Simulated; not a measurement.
All-electron atom: At I in [Hg] 6p4 7d1 (not the ground configuration). All-electron calculation, Dirac Kohn-Sham, LDA (Slater exchange, Perdew-Wang correlation), spin-unpolarised, spherical densities, point nucleus; open shells fill j = l - 1/2 first. Program: a radial shooting solver on a logarithmic mesh with Libxc functionals.

Normalised radial functions P(r) = r R(r) (large component), r in bohr:

```
   r/bohr * 6p1/2 (the largest magnitude, 0.762, reaches the edge; | marks zero)
0.0005919                             *
0.0007058                             *
0.0008483                             *
 0.001012                             *
 0.001216                             *
  0.00145                             *
 0.001729                             *
 0.002078                             *
 0.002478                             *
 0.002979                             |*
 0.003552                             |*
 0.004236                             |*
 0.005091                             |*
 0.006071                             |*
 0.007298                             | *
 0.008702                             | *
  0.01038                             | *
  0.01247                             |  *
  0.01487                             |  *
  0.01788                             |   *
  0.02132                             |   *
  0.02542                             |   *
  0.03056                             |   *
  0.03644                             |   *
   0.0438                             |  *
  0.05222                             |*
  0.06227                            *|
  0.07485                          *  |
  0.08926                        *    |
   0.1073                       *     |
   0.1279                       *     |
   0.1526                          *  |
   0.1834                             |*
   0.2187                             |    *
   0.2607                             |       *
   0.3134                             |       *
   0.3737                             |   *
   0.4492                          *  |
   0.5357                   *         |
   0.6388                *            |
   0.7678                 *           |
   0.9156                        *    |
    1.101                             |     *
    1.312                             |               *
    1.565                             |                       *
    1.881                             |                          *
    2.243                             |                         *
    2.696                             |                    *
    3.215                             |              *
    3.834                             |         *
    4.608                             |    *
    5.495                             | *
    6.605                             |*
    7.876                             *
    9.391                             *
    11.29                             *
    13.46                             *
    16.18                             *
    19.29                             *
    23.01                             *
    27.65                             *
    32.98                             *
    39.64                             *
    47.27                             *
```

6p1/2: eigenvalue -14.736 eV, 4 radial nodes at r = 0.0596, 0.176, 0.416, 0.995 bohr, <r> = 2.28 bohr, 90 % of the charge inside 3.35 bohr.

The calculation behind this took 0.2 s of wall time on one thread (processor not recorded).
